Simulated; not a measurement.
Cn I, configuration [Rn] 5f14 6d10 7s2 (a chosen configuration; the ground configuration is not known). Method: scalar-relativistic Kohn-Sham, PBE, spin-unpolarised, spherical densities, finite nucleus; Fermi nuclear charge, rms radius 6.07 fm (estimated from 0.836 A^(1/3) + 0.57 fm); computed with a radial shooting solver on a logarithmic mesh with Libxc functionals.

Normalised radial functions P(r) = r R(r), r in bohr:

| r | 5p | 5f |
|---|---|---|
| 0.002478 | 0.0533 | 0.0000 |
| 0.003386 | 0.0835 | 0.0000 |
| 0.004588 | 0.1274 | 0.0000 |
| 0.006268 | 0.1920 | 0.0001 |
| 0.008564 | 0.2792 | 0.0003 |
| 0.0117 | 0.3846 | 0.0010 |
| 0.01598 | 0.4867 | 0.0030 |
| 0.02184 | 0.5355 | 0.0086 |
| 0.02983 | 0.4503 | 0.0234 |
| 0.04043 | 0.1660 | 0.0583 |
| 0.05523 | -0.3032 | 0.1363 |
| 0.07546 | -0.6917 | 0.2834 |
| 0.1031 | -0.5569 | 0.5031 |
| 0.1408 | 0.2448 | 0.7163 |
| 0.1924 | 0.9843 | 0.7236 |
| 0.2628 | 0.5623 | 0.3111 |
| 0.3562 | -0.8176 | -0.4471 |
| 0.4866 | -1.6795 | -1.1520 |
| 0.6648 | -1.2427 | -1.3090 |
| 0.9083 | -0.4538 | -0.9443 |
| 1.241 | -0.0805 | -0.4620 |
| 1.695 | -0.0061 | -0.1525 |
| 2.316 | -0.0002 | -0.0325 |
| 3.139 | 0.0000 | -0.0043 |
| 4.288 | 0.0000 | -0.0003 |
| 5.858 | 0.0000 | 0.0000 |
| 8.003 | 0.0000 | 0.0000 |

5p: eigenvalue -489.92 eV, 3 radial nodes at r = 0.0455, 0.130, 0.300 bohr, <r> = 0.525 bohr, 90 % of the charge inside 0.742 bohr. 5f: eigenvalue -72.549 eV, 1 radial node at r = 0.301 bohr, <r> = 0.709 bohr, 90 % of the charge inside 1.07 bohr.

The run behind this took 0.13 s of wall time on one thread (processor not recorded).
